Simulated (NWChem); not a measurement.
System: CH$_{5}$BF$_{2}$O; SMILES of its parts CO.FBF

Excerpt of the output:

```
             Northwest Computational Chemistry Package (NWChem) 7.3.0
             --------------------------------------------------------

                             Geometry "geometry" -> ""
                             -------------------------

 Output coordinates in angstroms (scale by  1.889725989 to convert to a.u.)

  No.       Tag          Charge          X              Y              Z
 ---- ---------------- ---------- -------------- -------------- --------------
    1 B                    5.0000    -0.04704500     0.82825600     0.46799700
    2 H                    1.0000     0.38515400     1.21310700     1.53901900
    3 F                    9.0000     0.67028600     1.17386300    -0.63962700
    4 F                    9.0000    -1.38905300     0.83268100     0.27817200
    5 C                    6.0000    -0.06597600    -1.64122300    -0.55009600
    6 O                    8.0000     0.27186100    -0.85156300     0.59347300
    7 H                    1.0000     0.53708400    -1.34710800    -1.42061500
    8 H                    1.0000    -1.12305100    -1.43726600    -0.75261400
    9 H                    1.0000     0.07133200    -2.70463000    -0.31247600
   10 H                    1.0000     1.20319400    -0.95929000     0.82790100

 Effective nuclear repulsion energy (a.u.)     189.5782050496

                                 NWChem DFT Module
                                 -----------------

 Summary of "ao basis" -> "ao basis" (spherical)
 ------------------------------------------------------------------------------
       Tag                 Description            Shells   Functions and Types
 ---------------- ------------------------------  ------  ---------------------
 B                          6-311g**                 8       18   4s3p1d
 H                          6-311g**                 4        6   3s1p
 F                          6-311g**                 8       18   4s3p1d
 C                          6-311g**                 8       18   4s3p1d
 O                          6-311g**                 8       18   4s3p1d

[...]

                                NWChem TDDFT Module
                                -------------------

            General Information
            -------------------
           No. of orbitals :     240
            Alpha orbitals :     120
             Beta orbitals :     120
        Alpha frozen cores :       0
         Beta frozen cores :       0
     Alpha frozen virtuals :       0
      Beta frozen virtuals :       0
         Spin multiplicity :       1
    Number of AO functions :     120
        Use of symmetry is : off
      Symmetry adaption is : off
         Schwarz screening :  0.10D-07

              XC Information
              --------------
                 BHLYP Method XC Functional
              Hartree-Fock (Exact) Exchange   0.50
                 Slater Exchange Functional   0.50 local
             Becke 1988 Exchange Functional   0.50 non-local
       Lee-Yang-Parr Correlation Functional   1.00

             TDDFT Information
             -----------------
          Calculation type : Tamm-Dancoff TDDFT
         Wavefunction type : Restricted singlets
          No. of electrons :      42
           Alpha electrons :      21
            Beta electrons :      21
              No. of roots :       6
          Max subspacesize :    5200
            Max iterations :     100
               Target root :       1
           Target symmetry : none
             Energy Cutoff :-0.59D+01
      Symmetry restriction : off
                 Algorithm : Optimal
        Davidson threshold :  0.10D-03

    6 smallest eigenvalue differences (eV)
--------------------------------------------------------
  No. Spin  Occ  Vir  Irrep   E(Occ)    E(Vir)   E(Diff)
--------------------------------------------------------
    1    1    5   22 a        -7.152     0.041   195.726
    2    1    5   23 a        -7.152     0.080   196.788
    3    1    5   24 a        -7.152     0.125   198.032
    4    1    5   25 a        -7.152     0.138   198.384
    5    1    5   26 a        -7.152     0.163   199.066
    6    1    5   27 a        -7.152     0.188   199.741
--------------------------------------------------------

  Entering Davidson iterations
  Restricted singlet excited states

  Iter   NTrls   NConv    DeltaV     DeltaE      Time
  ----  ------  ------  ---------  ---------  ---------
    1      6       0     0.74E-01   0.10+100       14.3
    2     12       0     0.47E-01   0.24E-01       14.5
    3     18       0     0.18E-01   0.60E-02       14.5
    4     24       0     0.35E-02   0.27E-03       14.4
    5     30       3     0.28E-03   0.33E-05       14.5
    6     33       6     0.35E-04   0.31E-07       11.9
  ----  ------  ------  ---------  ---------  ---------
  Convergence criterion met

  Ground state a        -340.931660674628 a.u.

  ----------------------------------------------------------------------------
  Root   1 singlet a              7.061023795 a.u.              192.1403 eV
  ----------------------------------------------------------------------------
     Transition Moments    X  0.02257   Y -0.12316   Z  0.00008
     Dipole Oscillator Strength                    0.0737999060
     Electric Quadrupole                           0.0001214818
     Magnetic Dipole                               0.0000376749
     Total Oscillator Strength                     0.0739590626

[...]
```

Level: BHandHLYP/6-311G** (spherical d), restricted-window TDA. The geometry was optimised at PBE0/def2-SVP. The quadrupole and magnetic terms of the printed total strengths depend on the origin.

### Question
Write an input that gives this output.

### Answer
Several could match; the one computed here: the input that was run:
```
start job
memory heap 200 mb stack 900 mb global 1100 mb
geometry units angstroms noautosym nocenter noautoz
  B     -0.047045     0.828256     0.467997
  H      0.385154     1.213107     1.539019
  F      0.670286     1.173863    -0.639627
  F     -1.389053     0.832681     0.278172
  C     -0.065976    -1.641223    -0.550096
  O      0.271861    -0.851563     0.593473
  H      0.537084    -1.347108    -1.420615
  H     -1.123051    -1.437266    -0.752614
  H      0.071332    -2.704630    -0.312476
  H      1.203194    -0.959290     0.827901
end
basis spherical
  * library 6-311g**
end
dft
  xc bhlyp
  iterations 150
end
tddft
  cis
  ecut -5.9
  nroots 6
  notriplet
end
task tddft energy
```
